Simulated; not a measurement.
By single points with PBE-D3(BJ)/def2-SVP it is the lowest of the spin states computed. This state lies 0.24 eV below the broken-symmetry singlet at the restricted geometry. def2 core potentials replace the inner electrons of Sn. The geometry has D3d symmetry (within 0.05 Å) and had no frequency check at the DFT level, so a distortion to lower symmetry isn't ruled out.

Species: neutral split-vacancy SnV centre in an H-ended diamond cluster, multiplicity 3 (charge 0, multiplicity 3).

Method: the program with PBE-D3(BJ)/def2-SVP. No frequencies were computed at this level.

Input:
```yaml
crystal:
  periodic: [false, false, false]
  atoms:
    - { symbol: C, position_ang: [-1.3179, -1.3654, 0.4513] }
    - { symbol: C, position_ang: [-1.344, 0.4406, -1.34] }
    - { symbol: C, position_ang: [-0.466, 1.3353, 1.331] }
    - { symbol: C, position_ang: [0.4799, -1.3376, -1.3414] }
    - { symbol: C, position_ang: [1.3364, -0.454, 1.3291] }
    - { symbol: C, position_ang: [1.3353, 1.3425, -0.4478] }
    - { symbol: C, position_ang: [-2.2213, -0.4493, 1.3399] }
    - { symbol: C, position_ang: [-2.2154, 1.3431, -0.4504] }
    - { symbol: C, position_ang: [-1.3402, 0.4506, 2.2515] }
    - { symbol: C, position_ang: [-1.341, 2.2277, 0.4572] }
    - { symbol: C, position_ang: [-0.4547, -2.2353, 1.3485] }
    - { symbol: C, position_ang: [-0.44, 1.3386, -2.2237] }
    - { symbol: C, position_ang: [0.4184, -1.3296, 2.2225] }
    - { symbol: C, position_ang: [0.43, 2.2329, -1.3309] }
    - { symbol: C, position_ang: [1.3347, -2.2431, -0.4451] }
    - { symbol: C, position_ang: [1.3386, -0.4333, -2.2229] }
    - { symbol: C, position_ang: [2.2336, -1.3287, 0.4451] }
    - { symbol: C, position_ang: [2.2224, 0.451, -1.332] }
    - { symbol: C, position_ang: [-3.1255, 0.4373, 0.4494] }
    - { symbol: C, position_ang: [-0.4708, -0.4404, 3.1295] }
    - { symbol: C, position_ang: [-0.4622, 3.1233, -0.455] }
    - { symbol: C, position_ang: [0.4542, -3.1452, 0.438] }
    - { symbol: C, position_ang: [0.4538, 0.4567, -3.1445] }
    - { symbol: C, position_ang: [3.1192, -0.4441, -0.4515] }
    - { symbol: H, position_ang: [-1.9633, -1.9926, -0.1902] }
    - { symbol: H, position_ang: [-1.9897, -0.1816, -1.9789] }
    - { symbol: H, position_ang: [0.1913, 1.9613, 1.9973] }
    - { symbol: H, position_ang: [-0.1867, -1.9732, -1.9674] }
    - { symbol: H, position_ang: [1.9835, 0.1871, 1.9725] }
    - { symbol: H, position_ang: [1.972, 1.9922, 0.1809] }
    - { symbol: H, position_ang: [-2.8777, -1.0914, 1.9827] }
    - { symbol: H, position_ang: [-2.8659, 1.966, -1.1035] }
    - { symbol: H, position_ang: [-1.9792, 1.0981, 2.8806] }
    - { symbol: H, position_ang: [-1.977, 2.8678, 1.0909] }
    - { symbol: H, position_ang: [-1.0891, -2.865, 1.9725] }
    - { symbol: H, position_ang: [-1.0853, 1.9774, -2.8658] }
    - { symbol: H, position_ang: [1.0898, -1.9552, 2.888] }
    - { symbol: H, position_ang: [1.1025, 2.8506, -1.9821] }
    - { symbol: H, position_ang: [1.9739, -2.8679, -1.109] }
    - { symbol: H, position_ang: [1.9918, -1.0775, -2.8843] }
    - { symbol: H, position_ang: [2.8627, -1.9887, 1.0884] }
    - { symbol: H, position_ang: [2.8789, 1.1065, -1.9807] }
    - { symbol: H, position_ang: [-3.7565, -0.1942, -0.1761] }
    - { symbol: H, position_ang: [-3.7568, 1.0997, 1.0772] }
    - { symbol: H, position_ang: [0.1931, 0.1854, 3.7805] }
    - { symbol: H, position_ang: [-1.0801, -1.0913, 3.761] }
    - { symbol: H, position_ang: [0.1999, 3.7565, 0.1862] }
    - { symbol: H, position_ang: [-1.0819, 3.7881, -1.0887] }
    - { symbol: H, position_ang: [-0.1997, -3.7774, -0.2071] }
    - { symbol: H, position_ang: [1.0928, -3.7572, 1.0881] }
    - { symbol: H, position_ang: [-0.1909, -0.1945, -3.7623] }
    - { symbol: H, position_ang: [1.0723, 1.0814, -3.7626] }
    - { symbol: H, position_ang: [3.7572, 0.1887, 0.1873] }
    - { symbol: H, position_ang: [3.7617, -1.0797, -1.0903] }
    - { symbol: Sn, position_ang: [-0.0011, 0.007, 0.0073] }
basis:
  gaussian: { orbitals: def2-svp }
hamiltonian:
  xc: pbe
  dispersion: d3bj
relax:
  max_steps: 150
  f_tol: 0.02
scf:
  lower_state_search: light
magnetization:
  spin_polarized: true
  initial_magnetization: 2
```

Output:

```
Functional definition: PBE
5823 factors; their error is unknown
mean field evaluation 1: about -31098.7956 eV, gradient 9.5e1 eV
mean field evaluation 2: about -30825.9706 eV, gradient 2.6e2 eV
mean field evaluation 4: about -31145.3586 eV, gradient 1.5e1 eV
mean field evaluation 8: about -31146.3665 eV, gradient 3.7e-1 eV
mean field evaluation 16: about -31146.0754 eV, gradient 1.2e-2 eV
mean field -31146.07534522 eV, -1144.5971573688 hartree, gradient 3.1e-5 eV, S^2 2.006323; 0 other end points of the search recorded, 0 dependent functions left out
reference -31146.07540041 eV, -1144.5971593970 hartree; 99, 97 occupied and 413, 415 virtual orbitals, 5823 factors
relax step   1: F+E_penalty+E_count = -31149.00411263 eV  Δ(F+E_penalty+E_count) = +0.000e0 eV  max|allowed force component| = 5.037e0 eV/Å  Δτ_max = 0.0000 Å  (42 SCF iters, accepted)
these checks for a lower state are left out or cut short: starts, cluster_reference, orbital_swaps, neighbouring_geometries, increment
5823 factors; their error is unknown
mean field evaluation 32: about -31151.7700 eV, gradient 2.3e-5 eV
mean field -31151.76997874 eV, -1144.8064312906 hartree, gradient 2.4e-5 eV, S^2 2.007257; 0 other end points of the search recorded, 0 dependent functions left out
reference -31151.77003432 eV, -1144.8064333330 hartree; 99, 97 occupied and 413, 415 virtual orbitals, 5823 factors
relax step   2: F+E_penalty+E_count = -31154.59589790 eV  Δ(F+E_penalty+E_count) = -5.592e0 eV  max|allowed force component| = 1.384e0 eV/Å  Δτ_max = 0.1920 Å  (45 SCF iters, accepted)
these checks for a lower state are left out or cut short: starts, cluster_reference, orbital_swaps, neighbouring_geometries, increment
5823 factors; their error is unknown
mean field -31153.36125361 eV, -1144.8649095633 hartree, gradient 2.4e-5 eV, S^2 2.007980; 0 other end points of the search recorded, 0 dependent functions left out
reference -31153.36130993 eV, -1144.8649116331 hartree; 99, 97 occupied and 413, 415 virtual orbitals, 5823 factors
relax step   3: F+E_penalty+E_count = -31156.09873575 eV  Δ(F+E_penalty+E_count) = -1.503e0 eV  max|allowed force component| = 4.599e-1 eV/Å  Δτ_max = 0.1981 Å  (43 SCF iters, accepted)
these checks for a lower state are left out or cut short: starts, cluster_reference, orbital_swaps, neighbouring_geometries, increment
5823 factors; their error is unknown
mean field -31153.47884616 eV, -1144.8692310100 hartree, gradient 2.1e-5 eV, S^2 2.008390; 0 other end points of the search recorded, 0 dependent functions left out
reference -31153.47890258 eV, -1144.8692330833 hartree; 99, 97 occupied and 413, 415 virtual orbitals, 5823 factors
relax step   4: F+E_penalty+E_count = -31156.20042165 eV  Δ(F+E_penalty+E_count) = -1.017e-1 eV  max|allowed force component| = 2.396e-1 eV/Å  Δτ_max = 0.0538 Å  (39 SCF iters, accepted)
these checks for a lower state are left out or cut short: starts, cluster_reference, orbital_swaps, neighbouring_geometries, increment
5823 factors; their error is unknown
mean field -31153.48567205 eV, -1144.8694818569 hartree, gradient 2.1e-5 eV, S^2 2.008298; 0 other end points of the search recorded, 0 dependent functions left out
reference -31153.48572851 eV, -1144.8694839316 hartree; 99, 97 occupied and 413, 415 virtual orbitals, 5823 factors
relax step   5: F+E_penalty+E_count = -31156.21052486 eV  Δ(F+E_penalty+E_count) = -1.010e-2 eV  max|allowed force component| = 1.509e-2 eV/Å  Δτ_max = 0.0335 Å  (40 SCF iters, accepted)
5823 factors; their error is unknown
mean field evaluation 64: about -31153.7998 eV, gradient 3.7e-1 eV
mean field -31153.48567205 eV, -1144.8694818569 hartree, gradient 3.7e-5 eV, S^2 2.008298; 1 other end points of the search recorded, 0 dependent functions left out
reference -31153.48572851 eV, -1144.8694839315 hartree; 99, 97 occupied and 413, 415 virtual orbitals, 5823 factors
Total energy: -31156.21058131 eV, -1144.9696204252 hartree
Atom 0 at    -1.472546    -1.474419     0.745477 Å, force     0.000756     0.002925     0.011660 eV/Å
Atom 1 at    -1.473629     0.745761    -1.473043 Å, force     0.002522     0.010836     0.002735 eV/Å
Atom 2 at    -0.747260     1.473046     1.474368 Å, force    -0.015092    -0.002035    -0.001006 eV/Å
Atom 3 at     0.747112    -1.472208    -1.473704 Å, force     0.014150     0.001758     0.001238 eV/Å
Atom 4 at     1.474389    -0.746661     1.473920 Å, force    -0.001635    -0.011064    -0.000629 eV/Å
Atom 5 at     1.473237     1.475025    -0.745986 Å, force    -0.000719     0.000653    -0.012298 eV/Å
Atom 6 at    -2.359327    -0.448202     1.459094 Å, force    -0.001954     0.008278    -0.005536 eV/Å
Atom 7 at    -2.360224     1.458206    -0.445939 Å, force    -0.002957    -0.005688     0.009150 eV/Å
Atom 8 at    -1.460109     0.444760     2.359636 Å, force     0.007010    -0.007652     0.002490 eV/Å
Atom 9 at    -1.461032     2.358735     0.447123 Å, force     0.007303     0.002854    -0.008810 eV/Å
Atom 10 at    -0.445152    -2.360280     1.458411 Å, force     0.007750    -0.004246    -0.006864 eV/Å
Atom 11 at    -0.446990     1.459878    -2.358783 Å, force     0.007554    -0.004867    -0.004439 eV/Å
Atom 12 at     0.446939    -1.460533     2.359280 Å, force    -0.007122     0.006227     0.001718 eV/Å
Atom 13 at     0.445213     2.360525    -1.458889 Å, force    -0.007889     0.000424     0.006010 eV/Å
Atom 14 at     1.460819    -2.358646    -0.447241 Å, force    -0.004408     0.000697     0.006457 eV/Å
Atom 15 at     1.459928    -0.444642    -2.359567 Å, force    -0.004068     0.006385    -0.000267 eV/Å
Atom 16 at     2.360565    -1.458797     0.445973 Å, force     0.002468     0.005299    -0.007357 eV/Å
Atom 17 at     2.359713     0.448206    -1.459399 Å, force     0.000579    -0.007836     0.005783 eV/Å
Atom 18 at    -3.157722     0.442272     0.444235 Å, force     0.001703    -0.002951    -0.004283 eV/Å
Atom 19 at    -0.444458    -0.445874     3.157094 Å, force     0.003319     0.004827    -0.001215 eV/Å
Atom 20 at    -0.446223     3.157399    -0.443549 Å, force     0.004221    -0.001044     0.005497 eV/Å
Atom 21 at     0.445920    -3.157150     0.442859 Å, force    -0.004515     0.000390    -0.002557 eV/Å
Atom 22 at     0.444200     0.445569    -3.156909 Å, force    -0.004479    -0.003035    -0.000510 eV/Å
Atom 23 at     3.157651    -0.442367    -0.444079 Å, force    -0.001307     0.004076     0.003258 eV/Å
Atom 24 at    -1.977454    -1.979480    -0.098593 Å, force    -0.005327    -0.005907     0.008030 eV/Å
Atom 25 at    -1.978098    -0.098307    -1.978573 Å, force    -0.006100     0.008737    -0.005277 eV/Å
Atom 26 at     0.095490     1.979036     1.980548 Å, force    -0.007018     0.005980     0.005211 eV/Å
Atom 27 at    -0.097109    -1.976883    -1.978608 Å, force     0.006795    -0.007558    -0.006717 eV/Å
Atom 28 at     1.979814     0.096371     1.980208 Å, force     0.006147    -0.008064     0.006051 eV/Å
Atom 29 at     1.978837     1.980950     0.097123 Å, force     0.006333     0.006403    -0.007041 eV/Å
Atom 30 at    -3.117374    -0.958453     2.104456 Å, force    -0.000377     0.002755     0.002644 eV/Å
Atom 31 at    -3.118907     2.103457    -0.955346 Å, force    -0.000699     0.003004     0.002323 eV/Å
Atom 32 at    -2.105965     0.953159     3.118497 Å, force    -0.003222    -0.002585    -0.000623 eV/Å
Atom 33 at    -2.107080     3.116891     0.956356 Å, force    -0.002861    -0.000897    -0.002726 eV/Å
Atom 34 at    -0.954204    -3.119636     2.103138 Å, force     0.001386     0.000593     0.004120 eV/Å
Atom 35 at    -0.956814     2.105123    -3.117196 Å, force     0.001689     0.003514     0.000059 eV/Å
Atom 36 at     0.955870    -2.106235     3.117878 Å, force    -0.001805    -0.003337    -0.000129 eV/Å
Atom 37 at     0.953702     3.119529    -2.104524 Å, force    -0.002527    -0.000217    -0.002076 eV/Å
Atom 38 at     2.106617    -3.116679    -0.957089 Å, force     0.001710     0.001740     0.002783 eV/Å
Atom 39 at     2.105515    -0.953574    -3.118354 Å, force     0.002550     0.002433     0.001363 eV/Å
Atom 40 at     3.119775    -2.104221     0.954372 Å, force    -0.000613    -0.003415    -0.001597 eV/Å
Atom 41 at     3.118329     0.957673    -2.104660 Å, force    -0.000376    -0.001993    -0.003703 eV/Å
Atom 42 at    -3.747292    -0.223813    -0.222177 Å, force    -0.009606     0.004585     0.004967 eV/Å
Atom 43 at    -3.896222     1.029166     1.031952 Å, force     0.001459    -0.000635    -0.000904 eV/Å
Atom 44 at     0.221051     0.220385     3.747424 Å, force    -0.004237    -0.004944     0.011118 eV/Å
Atom 45 at    -1.031960    -1.033939     3.894796 Å, force     0.001085     0.000472    -0.000136 eV/Å
Atom 46 at     0.219172     3.747965     0.222689 Å, force    -0.005029     0.009740    -0.005146 eV/Å
Atom 47 at    -1.034251     3.895057    -1.031214 Å, force     0.000523    -0.001335     0.001768 eV/Å
Atom 48 at    -0.219982    -3.746682    -0.223718 Å, force     0.005076    -0.011881     0.005001 eV/Å
Atom 49 at     1.033549    -3.895413     1.030089 Å, force    -0.000721    -0.000063    -0.001084 eV/Å
Atom 50 at    -0.221514    -0.220825    -3.746860 Å, force     0.004788     0.004509    -0.011210 eV/Å
Atom 51 at     1.031063     1.033798    -3.894970 Å, force     0.000328    -0.001020     0.000155 eV/Å
Atom 52 at     3.746647     0.223990     0.222520 Å, force     0.011156    -0.004764    -0.004475 eV/Å
Atom 53 at     3.896515    -1.028988    -1.031529 Å, force    -0.000227     0.000325     0.000298 eV/Å
Atom 54 at     0.001264     0.000976     0.001185 Å, force    -0.003468    -0.001389    -0.003274 eV/Å
Dipole moment:    -0.000412    -0.000193    -0.000183 e Å
```

Cost: about 20 core-minutes (a rough figure).
